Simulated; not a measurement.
Geometry (Å), basis def2-TZVPD:
```xyz
6

C     -1.16980    -0.02796     0.30418
Si     0.57568     0.01093    -0.22557
H     -1.80015     0.85094     0.15656
H     -1.73944    -0.95568     0.22401
H      1.28894    -1.11663     0.52008
H      1.20987     1.23617     0.43224
```

Output of a run of the program:

```
WARN dft: RAYON_NUM_THREADS=1 ignored (pool sized by the plan → 1); use --threads N
Functional definition: wB97X
integrals: 0.04 GiB planned
662 factors; their error is unknown
integrals: 0.07 GiB planned
261 factors; integrals over basis functions are off by at most 1.0e-5 eV
mean field: 0.56 GiB planned
mean field evaluation 1: about -8977.3621 eV, gradient 1.1e1 eV
mean field evaluation 2: about -8977.7351 eV, gradient 9.6e0 eV
mean field evaluation 4: about -8978.2218 eV, gradient 4.9e-1 eV
mean field evaluation 8: about -8978.2308 eV, gradient 7.8e-2 eV
mean field evaluation 16: about -8978.2252 eV, gradient 5.5e-4 eV
mean field -8978.22517959 eV, -329.9436896905 hartree, gradient 7.6e-5 eV, S^2 0.767822; 0 other end points of the search recorded, 0 dependent functions left out
reference -8978.22514931 eV, -329.9436885774 hartree; 13, 12 occupied and 103, 104 virtual orbitals, 662 factors
Total energy: -8978.22514931 eV, -329.9436885774 hartree
```

Question: Write an input that produces this run.

Answer: This is not unique; one that fits is 
Input:
```yaml
crystal:
  periodic: [false, false, false]
  atoms:
    - {symbol: C, position_ang: [-1.16979933, -0.02795748, 0.30417577]}
    - {symbol: Si, position_ang: [0.57568461, 0.01092575, -0.22556764]}
    - {symbol: H, position_ang: [-1.80015384, 0.85093633, 0.15655899]}
    - {symbol: H, position_ang: [-1.73943850, -0.95568380, 0.22400751]}
    - {symbol: H, position_ang: [1.28893734, -1.11663320, 0.52008273]}
    - {symbol: H, position_ang: [1.20986652, 1.23616507, 0.43224315]}
basis:
  gaussian:
    orbitals: def2-TZVPD
hamiltonian:
  xc: {name: wB97X}
total_charge: -1
magnetization: {spin_polarized: true, initial_magnetization: 1}
```
